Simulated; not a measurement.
System: CH₂Cl₆GeSi, net charge 0, singlet state. 
Structure (B3LYP-D3(BJ)/def2-TZVP minimum search):
```xyz
11

Cl     1.5200    -1.4566     2.0625
Si     1.7745    -0.3644     0.3593
Cl     3.5569    -0.8884    -0.4974
Cl     1.8225     1.6214     0.8216
C      0.4090    -0.7272    -0.8439
Ge    -1.3282     0.0960    -0.5148
Cl    -2.8504    -1.0377    -1.5287
Cl    -1.3674     2.0965    -1.2929
Cl    -1.8436     0.1700     1.5659
H      0.7092    -0.3900    -1.8380
H      0.2491    -1.8061    -0.8846
```
Charge 0, spin multiplicity 1.

Dipole moments at this geometry, in debye (magnitudes).

```csv
level,program,dipole (D)
B3LYP/def2-TZVPD,unnamed code,1.71
PBE0/def2-TZVPD,unnamed code,1.71
r2SCANh/def2-TZVPD,unnamed code,1.72
wB97M-V/def2-TZVPD,unnamed code,(withheld)
wB97X-V/def2-TZVPD,unnamed code,1.72
CCSD(T)/def2-SVPD,unnamed code,(withheld)
```

Some entries are withheld; supply them.


- wB97M-V/def2-TZVPD, dipole (D): 1.68
- CCSD(T)/def2-SVPD, dipole (D): 1.64
